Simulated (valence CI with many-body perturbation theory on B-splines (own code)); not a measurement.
Results of a calculation; reference values are marked as such.
# Ladder of approximations for Cm64+

Method: configuration interaction combined with many-body perturbation theory (CI+MBPT): four valence electrons over a frozen Dirac-Fock core [Ar] 3d10, radial functions for each j: 11 s, 11 p, 9 d, 7 f, 5 g, 2 h, 1 i, with the one-electron correlation potential Σ1, the two-electron term Σ2, the three-electron term Σ3, Breit, model QED; selected CI, second order for the rest (own B-spline code, finite nucleus).

The last digits are not significant, and no measured levels were compared; by estimate large intervals hold to a few tenths of a per cent, small ones and those within an open d or f shell to about a per cent.

Each rung adds one term. CI alone is the Dirac-Coulomb CI over the frozen core; QED comes last and gives the full result, which names the levels. Energies are above (4s^2 4p1/2^2) J=0 on the same rung, in eV.

Levels are named by their leading jj configuration (3d3/2^4 stands for four electrons in 3d with j = 3/2), which in mixed levels can hold well under half, so a name can repeat and another be missing. Letters in brackets count levels of one name in rising energy.

```
                     Level  CI alone     Σ1     Σ2     Σ3   Breit    QED    Full
    (4s^2 4p1/2 4p3/2) J=1     390.6  +0.55  +0.40  +0.02   -4.29  +0.18   387.5
    (4s^2 4p1/2 4p3/2) J=2     396.9  +0.55  +0.33  +0.01   -4.41  +0.17   393.5
    (4s 4p1/2^2 4p3/2) J=2     550.8  +0.34  +0.40  +0.05   -1.34  -3.32   546.9
    (4s 4p1/2^2 4p3/2) J=1     572.1  +0.34  -0.27  +0.03   -1.39  -3.21   567.6
    (4s^2 4p1/2 4d3/2) J=2     625.6  +0.17  +0.18  +0.04   -4.91  -0.75   620.3
    (4s^2 4p1/2 4d3/2) J=1     654.9  +0.18  -1.10  -0.01   -4.63  -0.89   648.4
    (4s^2 4p1/2 4d5/2) J=2     720.6  +0.38  -0.54  +0.02   -6.11  -0.60   713.8
    (4s^2 4p1/2 4d5/2) J=3     722.3  +0.38  -0.38  +0.02   -6.35  -0.57   715.4
    (4s 4p1/2^2 4d3/2) J=1     787.4  -0.04  +0.08  +0.06   -1.62  -4.27   781.6
        (4s^2 4p3/2^2) J=2     792.0  +0.81  +0.36  +0.04   -7.79  +0.22   785.6
    (4s 4p1/2^2 4d3/2) J=2     793.7  +0.25  +0.38  +0.03   -2.54  -4.15   787.6
        (4s^2 4p3/2^2) J=0     805.5  +1.10  +0.55  -0.01   -8.41  +0.33   799.0
    (4s 4p1/2^2 4d5/2) J=3     878.5  +0.18  -0.39  +0.06   -3.25  -4.04   871.1
    (4s 4p1/2^2 4d5/2) J=2     890.4  +0.17  -0.59  +0.02   -3.06  -4.08   882.9
(4s 4p1/2 4p3/2^2) J=2 [a]     934.1  +0.89  +1.01  +0.07   -5.54  -3.14   927.4
    (4s 4p1/2 4p3/2^2) J=3     948.1  +0.89  +0.72  +0.05   -5.82  -3.12   940.8
    (4s 4p1/2 4p3/2^2) J=0     955.8  +0.88  +0.74  +0.04   -5.50  -3.06   948.9
(4s 4p1/2 4p3/2^2) J=1 [a]     968.2  +0.89  +0.14  +0.03   -5.63  -3.08   960.6
(4s 4p1/2 4p3/2^2) J=2 [b]     970.0  +0.88  +0.01  +0.03   -5.85  -2.99   962.1
    (4s^2 4p1/2 4f5/2) J=3     971.2  +0.30  -0.40  -0.07   -7.05  -0.77   963.2
(4s 4p1/2 4p3/2^2) J=1 [b]     972.4  +0.90  -0.30  +0.03   -5.52  -3.15   964.4
    (4s^2 4p1/2 4f5/2) J=2     980.4  +0.30  -0.48  -0.12   -6.84  -0.78   972.5
    (4s^2 4p1/2 4f7/2) J=3    1001.9  +0.46  -0.54  -0.11   -7.70  -0.72   993.3
    (4s^2 4p1/2 4f7/2) J=4    1002.5  +0.46  -0.38  -0.11   -8.01  -0.68   993.8
    (4s^2 4p3/2 4d3/2) J=2    1041.1  +0.73  -0.55  +0.02   -8.87  -0.80  1031.6
    (4s^2 4p3/2 4d3/2) J=3    1043.0  +0.72  -0.26  +0.02   -9.22  -0.61  1033.7
    (4s^2 4p3/2 4d3/2) J=0    1043.5  +0.73  -0.40  +0.02   -8.78  -0.71  1034.4
    (4s^2 4p3/2 4d3/2) J=1    1043.8  +0.73  -0.46  +0.02   -8.95  -0.70  1034.4
    (4s^2 4p3/2 4d5/2) J=4    1104.9  +0.93  +0.51  +0.05  -10.54  -0.40  1095.5
    (4s^2 4p3/2 4d5/2) J=2    1113.4  +0.93  +0.08  +0.04  -10.41  -0.44  1103.7
    (4s^2 4p3/2 4d5/2) J=3    1130.8  +0.90  -0.65  -0.01  -10.35  -0.47  1120.2
```

The middle columns are the shifts that each term adds.

(1) How does the ionisation energy move along the ladder, and which term matters most?

## Answers

(1) CI alone 4799.7, + Σ1 4802.0, + Σ2 4802.6, + Σ3 4802.4, + Breit 4793.8, + QED 4793.3 eV. The largest step is Breit, -8.6 eV. NIST lists 4791 ± 24 eV (theoretical).

Run time: the calculation behind this needed 3.2 min on one thread of Intel Xeon Platinum 8488C (Sapphire Rapids). The host was shared with other jobs, which can slow a run.
